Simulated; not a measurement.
Ionisation of the radon ion Rn3+, [Hg] 6p3, to [Hg] 6p2 as the strength of local exchange is varied. Calculated with a radial shooting solver on a logarithmic mesh with Libxc functionals: Dirac Kohn-Sham, Slater X-alpha exchange (alpha = 2/3 is LDA exchange), no correlation, spin-unpolarised, spherical densities, point nucleus; open shells fill j = l - 1/2 first.

alpha	E(Rn3+) (hartree)	exchange (hartree)	IE (eV)	-e of the level emptied (eV)	<r> of it (bohr)
0.667	-23598.1393	-402.1777	36.686	31.780 (6p3/2)	2.245
0.717	-23628.3067	-432.8752	37.380	32.454 (6p3/2)	2.227
0.757	-23652.4682	-457.4882	37.940	32.999 (6p3/2)	2.212
0.872	-23722.0690	-528.5236	39.573	34.590 (6p3/2)	2.172
1.048	-23828.9806	-638.0221	42.138	37.096 (6p3/2)	2.113

NIST Atomic Spectra Database: 37 +/- 1.7 eV (theoretical). The Delta-SCF value meets it near alpha = 0.68. Spin polarisation and multiplet splitting are left out, so open shells lie too high by an amount that depends on their filling.

Beside tabulated values, note that spin-unpolarised runs miss the spin-polarisation part of the exchange energy of open shells.

Run times: 10 timed runs behind this took 0.24 s of wall time each, on one thread (processor not recorded).
